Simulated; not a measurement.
`CB1CN1[SiH3]` + `CCB(O)S` → `CCB(S)O[SiH3]` + `CB1CN1`  (ligand exchange at the Si–N bond)

Calculated with an electronic-structure code (gas phase, PBE0-D4/def2-TZVP geometries, no zero-point term in ΔE). CCSD(T)/CBS is the MP2 limit (def2-TZVPP, def2-QZVPP) plus CCSD(T) − MP2 in def2-TZVPP, frozen cores. Functionals use def2-TZVPP. B3LYP here is the variant with VWN-RPA as its local correlation; programs differ in this. Each species was taken in one conformer, which may not be the lowest.

```tsv
level	ΔE (kJ/mol)	difference from CCSD(T)/CBS
PBE-D4	-8.7	4.3
r2SCAN-D4	-10.9	2.1
PBE0-D4	-10.4	2.6
B3LYP-D4	-14.6	-1.6
ωB97X-V	-13.4	-0.4
ωB97M-V	-13.3	-0.3
B2PLYP	-12.7	0.3
r2SCAN	-10.5	2.5
MP2/def2-TZVPP	-10.8	2.2
CCSD/def2-TZVPP	-12.9	0.1
CCSD(T)/def2-TZVPP	-12.0	1.0
MP2/def2-QZVPP	-11.7	1.3
SCS-MP2/def2-QZVPP	-13.1	-0.1
HF/CBS(def2)	-16.8	-3.8
MP2/CBS(def2)	-11.8	1.2
CCSD/CBS(def2)	-13.9	-0.9
CCSD(T)/CBS	-13.0	0
```

Largest T1 diagnostic among the species: 0.012.

In def2-TZVPP, CCSD(T) changes the Hartree–Fock value by +3.7 kJ/mol (the triples alone add +0.9 kJ/mol) and MP2 changes it by +4.9 kJ/mol.

CCSD(T)/CBS has its own doubt, a few kJ/mol and more with outer-core shells, so smaller differences from it don't rank the levels.

Wall times of runs on species here (10 to 15 atoms): PBE0-D4/def2-TZVPP single point (4 runs), 2 to 3.1 s each on 2 to 4 threads, plus one NVIDIA H100 GPU for one of the runs; PBE0-D4/def2-TZVP vibrational analysis (2 runs), 2 to 3 min each on 2 to 4 threads. They ran on various AMD EPYC, Arm Neoverse and Intel Xeon processors. The hosts and some GPUs were shared, and the program was a development build.
